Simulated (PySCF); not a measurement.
Computed structure and properties of Yb(NC)3

System: Yb(NC)3 (singlet in the valence; each metal's 4f electrons, 13 of them, lie in its core potential, out of spins and levels); start: template (D3h). Method: PySCF 2.14.0, RKS PBE, Yb lcecp-1-SVP with ECP59, N def2-SVP, C def2-SVP; non-relativistic Hamiltonian with scalar-relativistic core potentials where named; density fitting; no spin-orbit coupling.

Input of the relaxation:

```python
mol = gto.M(atom='''
Yb     0.00000    -0.00000    -0.00000
N      2.28548    -0.00001    -0.00000
C      3.46548    -0.00002    -0.00000
N     -1.14273     1.97929    -0.00000
C     -1.73272     3.00120    -0.00000
N     -1.14275    -1.97928     0.00000
C     -1.73276    -3.00118     0.00000''',
    basis={'Yb': 'lcecp-1-SVP', 'N': 'def2-SVP', 'C': 'def2-SVP'},
    ecp={'Yb': 'lcecp-1-SVP'},
    charge=0, spin=0)
mf = dft.RKS(mol, xc='PBE')
mf.grids.atom_grid = (50, 194)  # f atoms: unpruned, at least (60, 302)
mf = mf.density_fit()  # fitting sets: Yb AutoAux, N def2-universal-JKFIT, C def2-universal-JKFIT
mf.conv_tol = 1e-08; mf.max_cycle = 55
mf.kernel(dm0)  # dm0: converged density of the start geometry
# quasi-Newton relaxation in Cartesian coordinates to a largest gradient under 0.00045 Eh/bohr, steps kept in the point group
```

Run from Python with OMP_NUM_THREADS=2; the lines above give its settings. Where DIIS fails, smearing, a level shift and second-order steps follow.
It took 20 s on 2 threads of Arm Neoverse V2, on a shared host, from the converged density of the start.

Course of the relaxation:

| step | energy above end (eV) | largest force component within the symmetry (eV/Å) |
| --- | --- | --- |
| 0 | 0.4035 | 3.633 |
| 1 | 0.1586 | 1.974 |
| 2 | 0.0140 | 0.676 |
| 3 | 0.0001 | 0.049 |
| 4 | 0.0000 | 0.003 |

Relaxed geometry (D3h):

```xyz
7

Yb    0.0000    0.0000    0.0000
N     2.1563    0.0000    0.0000
C     3.3560    0.0000    0.0000
N    -1.0781    1.8674    0.0000
C    -1.6780    2.9064    0.0000
N    -1.0782   -1.8674    0.0000
C    -1.6780   -2.9064    0.0000
```

| contact | Å |
| --- | --- |
| Yb1–N2 (NC) | 2.156 |
| Yb1–N4 (NC) | 2.156 |
| Yb1–N6 (NC) | 2.156 |

On the finer grid (75, 302):

```
HOMO                                                          : -7.26 eV
LUMO                                                          : -4.35 eV
Dipole about the centre of mass                               : 0.00 D
Set of Mulliken populations of Yb1 outside the core potential : s 2.31, p 6.33, d 1.15, f 0.04
D3(BJ) dispersion energy (not in the energies)                : -0.176 eV
```

```tsv
atom	Mulliken (e)	Löwdin (e)	spin (e)
Yb1	1.17	0.73	0.00
N2	-0.27	-0.20	0.00
C3	-0.12	-0.04	0.00
N4	-0.27	-0.20	0.00
C5	-0.12	-0.04	0.00
N6	-0.27	-0.20	0.00
C7	-0.12	-0.04	0.00
```

The 4f levels lie in the core potential and are missing. Their spin isn't counted.

On the grid (50, 194), as all that follows. Harmonic modes: a minimum within the noise of the softest modes; lowest -12 cm⁻¹ (negative: unstable), highest 2061 cm⁻¹, zero-point energy 0.517 eV.

Taking off one NC (charge -1, singlet; the rest: singlet) in vacuum, both parts rigid, costs 9.24 eV; the small basis without counterpoise inflates it. Most of it is the attraction of opposite charges; other ways to part are cheaper, and one spin state was tried for the rest.

Rigid scan of NC along the line from its metal:

distance to N2 (Å), energy (eV) and a bar:
```
     1.86      1.009 #########
     1.96      0.386 ####
     2.06      0.083 #
     2.16      0.000 
     2.26      0.064 #
     2.36      0.223 ##
     2.56      0.696 ######
     2.86      1.510 ##############
     3.26      2.458 ######################
     3.76      3.299 ##############################
```

One start shape was tried, so this needn't be the lowest isomer.

An lcecp potential fixes the number of 4f electrons, so in runs with it no electron can move into or out of that shell.
